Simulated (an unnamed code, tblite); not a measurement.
Removing and adding an electron: Ru(PH3)2(CO)3 (C3H6O3P2Ru). The state is a singlet with charge 0. Geometry: PBE-D4/def2-SVP. The unnamed code, gas phase; energy differences of separate SCF runs; the oxidised species was run as a doublet alone; the reduced species was run as a doublet alone.

```xyz
15

Ru    0.0008   -0.0108    0.0001
P    -0.1300    2.3077   -0.0966
H     0.5976    3.0949    0.8534
H    -1.4025    2.9487    0.0508
H     0.2963    2.9879   -1.2830
P     0.1315   -2.3308    0.0975
H    -0.3633   -3.0144    1.2535
H     1.4104   -2.9695    0.0260
H    -0.5352   -3.1180   -0.8946
C     1.1817    0.1284    1.5076
O     1.8990    0.2453    2.4234
C     0.7168   -0.0362   -1.7812
O     1.1499   -0.0193   -2.8671
C    -1.8978   -0.0969    0.2724
O    -3.0551   -0.1170    0.4378
```

In the def2 sets Ru takes a core potential; there is no spin–orbit coupling. The xTB rows come from tblite. HOMO above LUMO, or a gap near zero within one spin, warns that the state may not be the lowest or that an electron is smeared out.

(1) Estimate orbital energies and vertical ionisation energies and electron affinities at: GFN1-xTB; GFN2-xTB; PBE-D4/def2-TZVP; PBE-D4/def2-TZVPD; r2SCAN-D4/def2-TZVP; r2SCAN-D4/def2-TZVPD; PBE0-D4/def2-TZVP; PBE0-D4/def2-TZVPD.

Results:

(1) 
| level | −HOMO (eV) | vertical IE (eV) | −LUMO (eV) | vertical EA (eV) | HOMO–LUMO gap (eV) | IE − EA (eV) | remarks |
| --- | --- | --- | --- | --- | --- | --- | --- |
| GFN1-xTB | 10.86 | 13.48 | 7.88 | 5.23 | 2.98 | 8.26 | – |
| GFN2-xTB | 9.82 | 12.37 | 7.20 | 4.74 | 2.62 | 7.63 | – |
| PBE-D4/def2-TZVP | 5.17 | 7.69 | 1.93 | – | 3.24 | – | gap within one spin near zero (+1 doublet) |
| PBE-D4/def2-TZVPD | 5.22 | – | 2.03 | 0.19 | 3.19 | – | HOMO above zero (-1 doublet), gap within one spin near zero (-1 doublet) |
| r2SCAN-D4/def2-TZVP | 5.35 | 7.70 | 1.70 | – | 3.65 | – | – |
| r2SCAN-D4/def2-TZVPD | 5.38 | – | 1.75 | -0.01 | 3.63 | – | HOMO above zero (-1 doublet) |
| PBE0-D4/def2-TZVP | 6.15 | 7.67 | 0.96 | – | 5.20 | – | – |
| PBE0-D4/def2-TZVPD | 6.19 | – | 1.08 | -0.06 | 5.11 | – | HOMO above zero (-1 doublet) |

   A HOMO above zero means that the electron is unbound at that level or that self-interaction error raises the level; the energy of removing that electron tells which. Raw xTB energy differences between charge states are shifted by several eV; the methods need an empirical correction for them. A negative affinity means that the extra electron isn't bound; its size then hangs on the basis.

Cost: timed runs behind this (inputs of 15 atoms) on 2 threads of AMD EPYC 7R13, plus one NVIDIA H100 GPU, for 12 of the runs. Of these: r2SCAN-D4/def2-TZVPD single point in the unnamed code (2 runs), 7 to 7.5 s each on one NVIDIA H100 GPU, with 2 threads; PBE0-D4/def2-TZVPD single point in the unnamed code (2 runs), 7 to 8.5 s each on one NVIDIA H100 GPU, with 2 threads; PBE0-D4/def2-TZVP single point in the unnamed code (2 runs), 11 to 15 s each on one NVIDIA H100 GPU, with 2 threads. The times give a sense of scale, and aren't a controlled comparison. The hosts and some GPUs were shared with other jobs. The unnamed code was a development build.
